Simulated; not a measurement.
Rh21+, 24 electrons, occupied as [Ar] 3d6 (the NIST ground configuration). All-electron calculation, Dirac Kohn-Sham, PBEsol, spin-unpolarised, spherical densities, finite nucleus; open shells fill j = l - 1/2 first; Fermi nuclear charge, rms radius 4.4945 fm. Program: a radial shooting solver on a logarithmic mesh with Libxc functionals.

Normalised radial functions P(r) = r R(r) (large component), r in bohr:

r	2p1/2	3s1/2	3p1/2
0.004274	0.0660	0.3462	0.0313
0.005434	0.0960	0.4098	0.0455
0.006963	0.1420	0.4792	0.0672
0.008852	0.2074	0.5444	0.0981
0.01134	0.3057	0.6007	0.1444
0.01442	0.4417	0.6310	0.2082
0.01848	0.6377	0.6181	0.2995
0.02349	0.8929	0.5408	0.4169
0.0301	1.2312	0.3710	0.5692
0.03827	1.6238	0.1071	0.7384
0.04904	2.0648	-0.2566	0.9110
0.06234	2.4616	-0.6434	1.0299
0.07989	2.7400	-0.9674	1.0295
0.1016	2.7753	-1.0578	0.8288
0.1301	2.4990	-0.7764	0.3575
0.1654	1.9573	-0.1109	-0.3263
0.212	1.2645	0.8090	-1.1061
0.2695	0.6635	1.5742	-1.6736
0.3454	0.2556	1.8691	-1.8218
0.4391	0.0717	1.5819	-1.5031
0.5626	0.0123	0.9562	-0.9172
0.7153	0.0013	0.4109	-0.4088
0.9166	0.0001	0.1104	-0.1171
1.165	0.0000	0.0182	-0.0211
1.493	0.0000	0.0014	-0.0018
1.898	0.0000	0.0001	-0.0001
2.432	0.0000	0.0000	0.0000

2p1/2: eigenvalue -3820.5 eV, 0 radial nodes, <r> = 0.120 bohr, 90 % of the charge inside 0.196 bohr. 3s1/2: eigenvalue -1242.4 eV, 2 radial nodes at r = 0.0414, 0.171 bohr, <r> = 0.372 bohr, 90 % of the charge inside 0.545 bohr. 3p1/2: eigenvalue -1149.2 eV, 1 radial node at r = 0.149 bohr, <r> = 0.361 bohr, 90 % of the charge inside 0.540 bohr.

Timing: the run behind this took 0.07 s (wall time) on one thread (processor not recorded).
